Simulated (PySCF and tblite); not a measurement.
The numbers below are computed, except where a source is named.
System: C5H8S2, numbered as in [CH3:1][C:2](=[S:3])/[CH:4]=[C:5](/[CH3:6])[SH:7].

The path came from a restrained scan, a climbing-image band and a saddle search at GFN2-xTB; energies are PBE0/pcSseg-1 + D3(BJ)//GFN2-xTB, thermal terms GFN2-xTB. Rate constants are transition-state-theory values, counting equivalent paths, without tunnelling. Programs: tblite and PySCF.

(1) Estimate the barrier and the room-temperature rate of the rotation about the C2–C4 bond (torsion C1–C2–C4–C5 from 0° to 180°, rising).

Results:

(1) The electronic barrier is 6.6 kcal/mol and ΔG‡(298 K) 5.5 kcal/mol, over a C1 saddle with an imaginary mode of 64i cm⁻¹ (GFN2-xTB). With 2 equivalent paths, k is 1.1×10⁹ s⁻¹, a mean lifetime of the start of 940 ps against this motion. The end lies 1.3 kcal/mol below the start in free energy.

The calculation behind this (15 atoms in its input) took 82 s (wall time) on one thread of AMD EPYC 7B13, with a peak memory of 0.81 GiB. The host was shared with other jobs.
